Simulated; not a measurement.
Coulomb parameter of the 5f shell of the nobelium ion No3+ in the model configuration [Rn] 5f12 7s1, as a second difference U = [E(n + 0.25) + E(n - 0.25) - 2 E(n)] / (0.25)^2 with all orbitals relaxed. "Bare": the charge of the atom changes with n. "Screened": the 7s shell takes up the change at fixed total charge, which measures U(5f,5f) + U(7s,7s) - 2 U(5f,7s). All-electron calculation, Dirac Kohn-Sham, PBE, spin-unpolarised, spherical densities, finite nucleus; open shells are shared between the two j in proportion to 2j + 1; Fermi nuclear charge, rms radius 5.9 fm (estimated from 0.836 A^(1/3) + 0.57 fm). Program: a radial shooting solver on a logarithmic mesh with Libxc functionals.

case                  configuration  E - E(n) (eV)
start                 [Rn] 5f12 7s1          0.000
bare +0.25         [Rn] 5f12.25 7s1        -10.338
bare -0.25         [Rn] 5f11.75 7s1         11.404
screened +0.25  [Rn] 5f12.25 7s0.75         -3.892
screened -0.25  [Rn] 5f11.75 7s1.25          4.225

U(bare) = 17.056 eV, U(screened by 7s) = 5.326 eV.

Time and hardware: 5 timed runs behind this took 0.2 to 0.21 s of wall time each (median 0.2 s), on one thread (processor not recorded).
